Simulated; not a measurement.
Species: Np4+. Configuration: [Hg] 5f3.25 6p5.75 (fractional occupations, a model configuration).

All-electron calculation, scalar-relativistic Kohn-Sham, SCAN, spin-polarised, spherical densities, finite nucleus; open shells are filled with parallel spins first (spin-orbit coupling, left out, can overturn this in heavy ions); meta-GGA in the generalised Kohn-Sham scheme; Fermi nuclear charge, rms radius 5.7436 fm. Program: a radial shooting solver on a logarithmic mesh with Libxc functionals.

Energy parts (hartree):
part                       energy
total                 -28749.9052
kinetic                33921.3682
electron-nucleus      -72744.1851
Hartree                10554.3166
exchange-correlation    -481.4048

Orbitals (lengths in bohr, moments of r in powers of bohr; <r^-3> diverges for s and p1/2; r(90%) holds 90 % of the orbital's charge):
orbital  occ.  eigenvalue (hartree)  r(90%)  <r^-3>
1s up       1             -4380.212  0.0249       -
1s down     1             -4380.212  0.0249       -
2s up       1             -824.9806  0.0881       -
2s down     1             -824.9795  0.0881       -
2p up       3             -683.3211  0.0862   49770
2p down     3             -683.3200  0.0862   49770
3s up       1             -210.7532   0.214       -
3s down     1             -210.7411   0.214       -
3p up       3             -171.3681   0.224   12130
3p down     3             -171.3545   0.224   12130
3d up       5             -137.5734   0.211    1332
3d down     5             -137.5614   0.211    1332
4s up       1             -55.46260   0.449       -
4s down     1             -55.45229   0.449       -
4p up       3             -42.55234   0.489    3208
4p down     3             -42.54263   0.489    3208
4d up       5             -29.66663   0.520   322.4
4d down     5             -29.65472   0.520   322.4
4f up       7             -16.13255   0.538   72.22
4f down     7             -16.11416   0.537   72.24
5s up       1             -13.54585   0.921       -
5s down     1             -13.51211   0.921       -
5p up       3              -9.54439    1.04   762.3
5p down     3              -9.49867    1.04   765.1
5d up       5              -5.33097    1.25   63.31
5d down     5              -5.26279    1.25   63.75
6s up       1              -3.21822    2.00       -
6s down     1              -3.17409    2.02       -
6p up       3              -2.21533    2.41   135.2
6p down  2.75              -2.16974    2.42   134.1
5f up    3.25              -1.53951    1.99   6.991

The highest occupied level is 5f up at -41.892 eV. Summed over all electrons, <r^2> = 47.04 bohr^2, which gives a Langevin (diamagnetic) susceptibility term of -37.3 x 10^-6 cm^3/mol. Spin moment in Bohr magnetons: 3.5. The spin density at the nucleus is 10.75 e/bohr^3 (1s -0.12, 2s -1.66, 3s -9.32, 4s 8.83, 5s -14.57, 6s 27.58). The density falls to 0.001 e/bohr^3 at r = 3.38 bohr.

Empty levels of this run are not shown, since the potential may be unsettled where no density lies.

The calculation behind this took 0.32 s of wall time on one thread of Arm Neoverse V2. The host was shared with other jobs, which can slow a run.
